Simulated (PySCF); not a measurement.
**Telling isomers of C₆H₇ClO₂ apart by NMR**

- shieldings: GIAO PBE0/pcSseg-1
- GFN2-xTB structure
- run in PySCF 2.14
- no solvent, averaged over atoms made equivalent by symmetry, fast rotation or ring inversion, one computed conformer, no relativistic terms

Chemical shifts δ = σref − σ; 1H and 13C vs TMS, all at this level. Where no couplings were computed, multiplicities follow the n + 1 count of equivalent neighbours, and m marks all less simple cases (inequivalent or close neighbours, rings, F or P nearby). Shifts are as computed. Against solution values, carbons near 30 ppm lie about +3 ppm off and those near 130 ppm about +5 ppm; carbons on Cl a further +6 ppm. Of 1211 compounds with measured shifts, 218 miss one by over three times the rms of a fit or turn the order of signals round; such compounds aren't used in these exercises. Carbons bonded to Cl come out too deshielded.

(1) Tabulate the signals of `C=C(Cl)[C@@H]1O[C@H](C)C1=O`, `C=C/C(=C/C(=O)Cl)OC` and their relative energies.

(2) What is the quickest way to tell C=C(Cl)[C@@H]1O[C@H](C)C1=O from C=C/C(=C/C(=O)Cl)OC?

Results:

(1) 
```tsv
SMILES	carbon types	δC	δH	E rel. (kcal/mol)
C=C(Cl)[C@@H]1O[C@H](C)C1=O	2×C 2×CH 1×CH2 1×CH3	208.2, 149.1, 118.2, 103.9, 101.2, 21.6	6.26 (br s, 1H), 5.74 (br s, 1H), 5.62 (s, 1H), 5.51 (m, 1H), 1.53 (d, 3H)	9.4
C=C/C(=C/C(=O)Cl)OC	2×C 2×CH 1×CH2 1×CH3	172.3, 171.8, 142.2, 134.2, 107.3, 63.2	6.55 (m, 1H), 6.19 (m, 1H), 6.02 (m, 1H), 5.48 (s, 1H), 4.35 (s, 3H)	0.0
```

Energies are electronic energies at PBE0/pcSseg-1 on these geometries, without zero-point or thermal terms, each for the one conformer computed, which needn't be the lowest.

(2) Both give the same number of carbon signals, with the same numbers of each carbon type, so the positions decide. The first has a methyl carbon (CH3) at 21.6 ppm, the second a methyl carbon bonded to O (CH3) at 63.2 ppm. Their most deshielded carbons lie at 208.2 and 172.3 ppm.

Of two timed runs behind this (PBE0/pcSseg-1 NMR shielding; inputs of 16 atoms), the shorter took 96 s of wall time and the longer 3.7 min, on one thread of Intel Xeon at 2.5 GHz (where recorded). Some hosts were shared with other jobs.
